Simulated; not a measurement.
System: MgSiH$_{4}$, charge 0, singlet. MgSiH4 (SMILES [SiH3][MgH]).
B3LYP-D3(BJ)/def2-TZVP minimum from the program:
```xyz
6

Mg    -1.2740    -0.6999    -0.1750
H     -2.7548    -1.5135    -0.3784
Si     0.9718     0.5339     0.1335
H      1.6189     0.2472     1.4461
H      0.8359     2.0175     0.0656
H      1.9822     0.1731    -0.9023
```
Charge 0, spin multiplicity 1.

Wanted: atomisation energy (electronic, to ground-state atoms), in kJ/mol. Open shells are spin-unrestricted; no spin-orbit coupling. Correlated methods leave the cores frozen. No relativity. CBS(X,Y): correlation extrapolated as X^-3, Hartree-Fock from the larger set. A bracket is a step between two methods taken in the basis named. Where a partner has so few electrons that a lower coupled-cluster level is exact, that level stands in.

CCSD(T)/CBS(def2-TZVPP,def2-QZVPP) + [CCSDT(Q) - CCSD(T)]/def2-TZVPP + [CCSDTQ - CCSDT(Q)]/def2-SVP gives 1353.5 kJ/mol.

Problem. How far off this value is PBE/def2-TZVPD, in which direction, and which of these levels come nearer: r2SCAN/def2-TZVPD, CCSD(T)/CBS(def2-TZVPP,def2-QZVPP)?

Solution. PBE gives 1309.7 kJ/mol, 43.8 kJ/mol below it. Differences of the others: r2SCAN/def2-TZVPD -0.5; CCSD(T)/CBS(def2-TZVPP,def2-QZVPP) -1.1 kJ/mol. Nearer than PBE: r2SCAN/def2-TZVPD, CCSD(T)/CBS(def2-TZVPP,def2-QZVPP).
